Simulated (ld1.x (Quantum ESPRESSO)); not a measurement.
radon: TM pseudisation with PBE, fully relativistic reference atom.

ld1.x (Quantum ESPRESSO) 7.5 input, shortened:

```
&input
   title='Rn', zed=86., rel=2, dft='PBE', iswitch=3,
   config='[Rn] 6d-2', rel_dist='average'
 /
 &inputp
   pseudotype=2, tm=.true., lloc=-1, rcloc=1.10,
   nlcc=.false.
 /
3
6S  1  0   2.00   0.00  1.25  1.25  0.0
6P  2  1   6.00   0.00  1.55  1.55  0.0
6D  3  2  -2.00   0.15  1.50  1.50  0.0
 &test
   configts(1)='6s2 6p6'
 /
```

Open shells are filled in proportion to 2j + 1 (rel_dist='average').

All-electron outer shells of the reference configuration (PBE, scalar-relativistic, ld1.x):

```
shell  level (eV)  outermost node (bohr)  outermost maximum (bohr)
   5p     -127.78                   0.45                      0.81
   5d      -46.27                   0.48                      0.94
   6s      -21.88                   0.90                      1.64
   6p       -7.71                   1.04                      2.06
```

**Question.** Estimate the cutoffs (Ry, on a coarse ladder) from which the occupation-weighted sum of valence levels, in a spherical-Bessel basis at the reference potential, stays within 10 and 1 mRy of its value at 400 Ry.

**Answer.** 160 Ry and 260 Ry.

**Question.** Does the potential have ghost states?

**Answer.** Ghost states, extra bound levels that the all-electron valence spectrum of the same l lacks: s at -217.3 eV, p1/2 at -141.2 eV, p3/2 at -113.2 eV, d3/2 at -104.0 eV, d5/2 at -98.8 eV. A true bound ghost makes a file unfit for plane-wave use.

**Question.** Which valence shell sets the plane-wave cutoff?

**Answer.** 6s: its level needs 230 Ry to come within 1 mRy, against 120 Ry for 6p.

**Question.** Tests: 6s2 6p5; 6s2 6p4; 6s2 6p3; 6s1 6p6; 6s2 6p5.5; 6s2 6p2. Which has the largest error in its energy relative to the reference configuration, and how large is it?

**Answer.** 6s2 6p2, with -91 meV (all-electron minus pseudo) on +102.59 eV.

Run time: the calculation behind this took 1.7 s on one thread (processor not recorded).
